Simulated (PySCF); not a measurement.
**Electron correlation in C²⁺ (carbon, charge +2)**

[He] 2p2, high-spin 3P determinant (an excited configuration). Calculation: PySCF 2.14, in dyall-av3z (15s9p3d2f, 71 functions); scalar relativity by spin-free X2C-1e. Frozen: 1s2; 2 electrons correlated; the 13 highest virtual orbitals of each spin left out.

With two correlated electrons CCSD is exact within the correlated space (frozen core and kept virtual orbitals).

```
level  correlation energy (mhartree)
 CCSD                          -8.92
```

Diagnostics: T1 = 0.00055, D1 = 0.0008, largest double amplitude 0.019.

Cost of the coupled-cluster step: of the order of 1.4 core-seconds, for 2 correlated electrons.

Iterations:

```
CC2 = 0
CCSD nocc = (np.int64(2), np.int64(0)), nmo = (57, 57)
frozen orbitals [[0, 58, 59, 60, 61, 62, 63, 64, 65, 66, 67, 68, 69, 70], [0, 58, 59, 60, 61, 62, 63, 64, 65, 66, 67, 68, 69, 70]]
max_cycle = 100
direct = 0
conv_tol = 1e-08
conv_tol_normt = 1e-06
diis_space = 8
diis_start_cycle = 0
Init t2, MP2 energy = -0.007063129468606
Init E_corr(UCCSD) = -0.0070631294686165
cycle = 1  E_corr(UCCSD) = -0.00850034255282742  dE = -0.00143721308  norm(t1,t2) = 0.00906358
cycle = 2  E_corr(UCCSD) = -0.00881974823676275  dE = -0.000319405684  norm(t1,t2) = 0.00228822
cycle = 3  E_corr(UCCSD) = -0.00892286705854996  dE = -0.000103118822  norm(t1,t2) = 0.000625129
cycle = 4  E_corr(UCCSD) = -0.00892107212196406  dE = 1.79493659e-06  norm(t1,t2) = 4.74259e-05
cycle = 5  E_corr(UCCSD) = -0.00892113630638855  dE = -6.41844245e-08  norm(t1,t2) = 2.47691e-06
cycle = 6  E_corr(UCCSD) = -0.00892113643728659  dE = -1.30898046e-10  norm(t1,t2) = 1.33235e-07
UCCSD converged
E(UCCSD) = -35.86632675328797  E_corr = -0.008921136437286594
```
